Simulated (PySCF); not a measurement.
**$^{29}$Si chemical shifts**

Computed data (PySCF 2.14): shielding tensors at PBE0/pcSseg-1 (GIAO), GFN2-xTB structure. One averaged value for each set of equivalent atoms, one conformer, no relativistic terms, gas phase.

Shieldings were converted by a linear fit to measured shifts: $^{29}$Si: δ = 279.94 − 0.822σ (rms 8.9 ppm, 72 shifts, 25.8 ppm with the 6 outliers that the fit left out vs TMS, solution or neat liquid). A few per cent of atoms miss by over 2 rms, more outside the fitted compound classes.

(1) Give the $^{29}$Si shifts of `N#C[Si@H](C=O)/C=C\N([SiH3])[SiH3]`, `CO[SiH2]OCC(=O)[SiH3]`.

(2) Order these by $^{29}$Si shift, lowest first.
A. C=C(C#C[SiH2]C)C(=O)O
B. NC(=O)[C@H]1CC[Si]1(N)N
C. C[C@@H](F)[Si@H](C)CC(Cl)Cl
D. CC(=O)C1=C[SiH2]C=CO1

Results:

(1) 
```csv
compound,environment,δ (ppm)
[N:1]#[C:2][Si@H:3]([CH:4]=[O:5])/[CH:6]=[CH:7]\[N:8]([SiH3:9])[SiH3:10],"Si9/10: silicon bonded to N, 3 H (×2)",-44.6
[N:1]#[C:2][Si@H:3]([CH:4]=[O:5])/[CH:6]=[CH:7]\[N:8]([SiH3:9])[SiH3:10],"Si3: silicon bonded to 3 C, H",-71.1
[CH3:1][O:2][SiH2:3][O:4][CH2:5][C:6](=[O:7])[SiH3:8],"Si3: silicon bonded to 2 O, 2 H",-34.8
[CH3:1][O:2][SiH2:3][O:4][CH2:5][C:6](=[O:7])[SiH3:8],"Si8: silicon bonded to C, 3 H",-80.8
```

(2) D (-73.2 ppm, silicon bonded to 2 C, 2 H, in a 6-membered ring), A (-63.6 ppm, silicon bonded to 2 C, 2 H), C (-24.1 ppm, silicon bonded to 3 C, H), B (-11.3 ppm, silicon bonded to 2 C, 2 N, in a 4-membered ring).

Time and hardware: 6 timed runs behind this (PBE0/pcSseg-1 NMR shielding; inputs of 17 to 20 atoms) took 27 s to 3.5 min of wall time each (median 1.7 min), on one thread of various AMD EPYC, Arm Neoverse and Intel Xeon processors. The hosts were shared, so the times are rough.
